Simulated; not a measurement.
Reactions of `BC=C[SiH3]`.

Computed with an electronic-structure code on PBE0-D4/def2-TZVP structures; ΔE is electronic, products minus reactants. CBS: MP2 limit from def2 TZ/QZ plus the TZ coupled-cluster correction, frozen cores. This one scheme is used for every species. Double bonds are as drawn, so ΔE can hold a change between cis and trans. DFT in def2-TZVPP. For Ga outer-core shells are correlated without core-valence functions, which leaves a few kJ/mol of doubt a bond. Scalar relativity is left out up to krypton. One conformer a species, not always the lowest.

```json
{"reaction": "`B/C=C/[SiH3]` + `CB(C)N` → `CB(C)N[SiH3]` + `BC=C`", "HF/CBS(def2) (eV)": "-0.53", "r2SCAN-D4 (eV)": "-0.42", "PBE0-D4 (eV)": "-0.39", "ωB97X-V (eV)": "-0.44", "CCSD(T)/CBS(def2) (eV)": "-0.45"}
{"reaction": "`B/C=C/[SiH3]` + `[NH2][GaH][SiH3]` → `[SiH3][NH][GaH][SiH3]` + `BC=C`", "HF/CBS(def2) (eV)": "-0.71", "r2SCAN-D4 (eV)": "-0.58", "PBE0-D4 (eV)": "-0.56", "ωB97X-V (eV)": "-0.59", "CCSD(T)/CBS(def2) (eV)": "-0.61"}
{"reaction": "`B/C=C/[SiH3]` + `C#C[SiH2]O` → `BO[SiH2]C#C` + `C=C[SiH3]`", "HF/CBS(def2) (eV)": "-1.29", "r2SCAN-D4 (eV)": "-1.18", "PBE0-D4 (eV)": "-1.15", "ωB97X-V (eV)": "-1.21", "CCSD(T)/CBS(def2) (eV)": "-1.20"}
{"reaction": "`B/C=C/[SiH3]` + `CC[SiH2]O` → `CC[SiH2]O[SiH3]` + `BC=C`", "HF/CBS(def2) (eV)": "-1.38", "r2SCAN-D4 (eV)": "-1.11", "PBE0-D4 (eV)": "-1.06", "ωB97X-V (eV)": "-1.14", "CCSD(T)/CBS(def2) (eV)": "-1.15"}
{"reaction": "`B/C=C/[SiH3]` + HCl → `[SiH3]/C=C/Cl` + BH₃", "HF/CBS(def2) (eV)": "0.78", "r2SCAN-D4 (eV)": "0.76", "PBE0-D4 (eV)": "0.78", "ωB97X-V (eV)": "0.74", "CCSD(T)/CBS(def2) (eV)": "0.80"}
{"reaction": "`B/C=C/[SiH3]` + `O[SiH3]` → `B/C=C/O[SiH3]` + SiH₄", "HF/CBS(def2) (eV)": "0.28", "r2SCAN-D4 (eV)": "0.21", "PBE0-D4 (eV)": "0.24", "ωB97X-V (eV)": "0.25", "CCSD(T)/CBS(def2) (eV)": "0.38"}
{"reaction": "`B/C=C/[SiH3]` + `OC(O)[SiH3]` → `OC(O)[SiH2][SiH3]` + `BC=C`", "HF/CBS(def2) (eV)": "0.03", "r2SCAN-D4 (eV)": "-0.12", "PBE0-D4 (eV)": "-0.16", "ωB97X-V (eV)": "-0.09", "CCSD(T)/CBS(def2) (eV)": "-0.07"}
{"reaction": "`B/C=C/[SiH3]` + `N=C=N` → `BN=C=N` + `C=C[SiH3]`", "HF/CBS(def2) (eV)": "-1.02", "r2SCAN-D4 (eV)": "-1.03", "PBE0-D4 (eV)": "-1.01", "ωB97X-V (eV)": "-0.98", "CCSD(T)/CBS(def2) (eV)": "-0.97"}
{"reaction": "`B/C=C/[SiH3]` + `O[CH2][AlH][Cl]` → `[SiH3]O[CH2][AlH][Cl]` + `BC=C`", "HF/CBS(def2) (eV)": "-1.09", "r2SCAN-D4 (eV)": "-1.06", "PBE0-D4 (eV)": "-0.98", "ωB97X-V (eV)": "-1.04", "CCSD(T)/CBS(def2) (eV)": "-1.05"}
{"reaction": "`B/C=C/[SiH3]` + `BO` → `BOB` + `C=C[SiH3]`", "HF/CBS(def2) (eV)": "-1.08", "r2SCAN-D4 (eV)": "-0.86", "PBE0-D4 (eV)": "-0.84", "ωB97X-V (eV)": "-0.92", "CCSD(T)/CBS(def2) (eV)": "-0.91"}
```

Largest T1 diagnostic: 0.017, for `N=C=N`.

Wall times of runs on species here (2 to 15 atoms): PBE0-D4/def2-TZVPP single point (25 runs), 0.2 to 5.5 s each on 2 to 4 threads, plus one NVIDIA H100 GPU for one of the runs; wB97X-V/def2-TZVPP single point (25 runs), 0.6 to 12 s each on 2 to 4 threads, plus one NVIDIA H100 GPU for one of the runs; PBE0-D4/def2-TZVP relaxation (25 runs), 0.65 to 98 s each on 2 to 4 threads, plus one NVIDIA H100 GPU for one of the runs; PBE0-D4/def2-TZVP vibrational analysis (20 runs), 1.5 s to 4.8 min each on 2 to 4 threads. They ran on various AMD EPYC, Arm Neoverse and Intel Xeon processors (where recorded). Some hosts and some GPUs were shared, and the program was a development build.
